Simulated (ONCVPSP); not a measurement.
## PBE ONCV dataset for Gd (Z = 64), fully relativistic all-electron reference.

gadolinium (Gd), optimised norm-conserving Vanderbilt (ONCV), made with ONCVPSP 4.0.1 (PBE, fully relativistic). Core [Kr] 4d10, reference 4f7 5s2 5p6 5d1 6s2. Waves: 5s+6s: rc 2.20 bohr, ncon 4, nbas 8, qcut 5.8 1/bohr, 2 projectors; 5p: rc 1.50 bohr, ncon 4, nbas 7, qcut 6.2 1/bohr, 2 projectors, debl 2.4 Ha; 5d: rc 3.20 bohr, ncon 5, nbas 10, qcut 5.5 1/bohr, 2 projectors, debl 3.5 Ha; 4f: rc 1.00 bohr, ncon 4, nbas 9, qcut 15.7 1/bohr, 2 projectors, debl 1.9 Ha. Local part: polynomial inside 0.80 bohr (lpopt 5, dvloc0 0 Ha). Core correction: polynomial model core, fcfact 0.6.

Open shells are filled in proportion to 2j + 1.

All-electron outer shells of the reference configuration (PBE, scalar-relativistic, ld1.x):

| shell | level (eV) | outermost node (bohr) | outermost maximum (bohr) |
| --- | --- | --- | --- |
| 4d | -147.72 | 0.27 | 0.56 |
| 5s | -49.74 | 0.65 | 1.20 |
| 5p | -27.26 | 0.70 | 1.35 |
| 4f | -8.70 | – | 0.56 |
| 6s | -4.13 | 1.60 | 3.37 |
| 5d | -2.53 | 0.79 | 1.95 |

(1) Does the generator finish with these settings?

Answers

(1) No. ONCVPSP 4.0.1 stopped with "oncvpsp_r: lschvkbb convergence ERROR, n= 2 l= 1": the bound-state solver with the separable projectors failed.

The ONCVPSP run behind this lasted 5 s of wall time on one thread (processor not recorded).
